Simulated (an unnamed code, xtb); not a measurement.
## Two structures of CBr2Cl2

We compare a, a singlet given by its coordinates, with b, a singlet given by its coordinates. Both are isolated molecules in the gas phase, relaxed with r2SCAN-D4/def2-SVP.

a (Å):

```yaml
atoms:
  - { symbol: C, position_ang: [-0.6424, -0.7522, -0.0186] }
  - { symbol: Br, position_ang: [-1.5042, -0.7159, 1.6330] }
  - { symbol: Br, position_ang: [2.0057, 2.0783, -0.1330] }
  - { symbol: Cl, position_ang: [-0.1581, 0.6576, -0.7187] }
  - { symbol: Cl, position_ang: [0.0803, -2.2193, -0.4923] }
```

Close contacts (Å): C1–Br2 1.86, C1–Cl4 1.65, C1–Cl5 1.70, Br3–Cl4 2.65.

b (Å):

```yaml
atoms:
  - { symbol: C, position_ang: [0.8461, 0.1128, -0.4256] }
  - { symbol: Br, position_ang: [-0.3111, 0.7368, 0.8620] }
  - { symbol: Br, position_ang: [0.4476, 0.3331, -2.2402] }
  - { symbol: Cl, position_ang: [1.9423, -1.1410, -0.0590] }
  - { symbol: Cl, position_ang: [-2.4484, 0.2954, 2.0991] }
```

Close contacts (Å): C1–Br2 1.84, C1–Br3 1.87, C1–Cl4 1.71, Br2–Cl5 2.51.

Runs give these differences E(b) − E(a): GFN2-xTB +15.0 kcal/mol; HF/STO-3G −29.6 kcal/mol (at GFN2-xTB geometries); r2SCAN-D4/def2-SVP//GFN2-xTB +3.1 kcal/mol.

**Question.** Which of the two would you expect CCSD(T)/def2-SVP + ΔMP2/def2-TZVPP electronic energies to favour?

**Answer.** Structure a; the calculation gives E(b) − E(a) = +2.9 kcal/mol.

How the difference moves with the method:

| level | geometry | E(b) − E(a) (kcal/mol) | departure from the last row (kcal/mol) | job, with rough time for the two |
| --- | --- | --- | --- | --- |
| GFN2-xTB | GFN2-xTB | +15.0 | +12.0 | optimisation |
| HF/STO-3G | GFN2-xTB | −29.6 | −32.6 | single point, 1.3 s |
| r2SCAN-D4/def2-SVP//GFN2-xTB | GFN2-xTB | +3.1 | +0.1 | single point, 4.8 s |
| r2SCAN-D4/def2-SVP | r2SCAN-D4/def2-SVP | +2.4 | −0.6 | optimisation, 63 s |
| HF/def2-SVP | r2SCAN-D4/def2-SVP | +2.3 | −0.7 | part of the CCSD(T) run |
| MP2/def2-SVP | r2SCAN-D4/def2-SVP | +11.0 | +8.1 | part of the CCSD(T) run |
| CCSD(T)/def2-SVP | r2SCAN-D4/def2-SVP | +8.7 | +5.7 | single point |
| CCSD(T)/def2-SVP + ΔMP2/def2-TZVPP | r2SCAN-D4/def2-SVP | +2.9 |  | single point, 82 s |

HF/STO-3G puts the two in the other order. The largest departure from CCSD(T)/def2-SVP + ΔMP2/def2-TZVPP is that of HF/STO-3G, 32.6 kcal/mol. The last row adds to CCSD(T) the change of the MP2 difference between the two basis sets, here −5.7 kcal/mol, a large step that makes the value less sure.

With harmonic frequencies from r2SCAN-D4/def2-SVP (ideal gas, rigid rotor, one conformer each, 298.15 K, 1 atm): on the last row, ΔE + ΔZPE = +2.5 kcal/mol. A mode under 50 cm⁻¹ makes harmonic enthalpies and free energies unreliable, so none is given.

The T1 diagnostic of structures a and b is large, so the coupled-cluster value is less sure. The correlated steps freeze 29 core orbitals; the filled d shell of Br is correlated, in a basis made for valence electrons. Run with the unnamed code, xtb 6.7.1; the last row on 2 threads of Arm Neoverse V2 on a shared host.
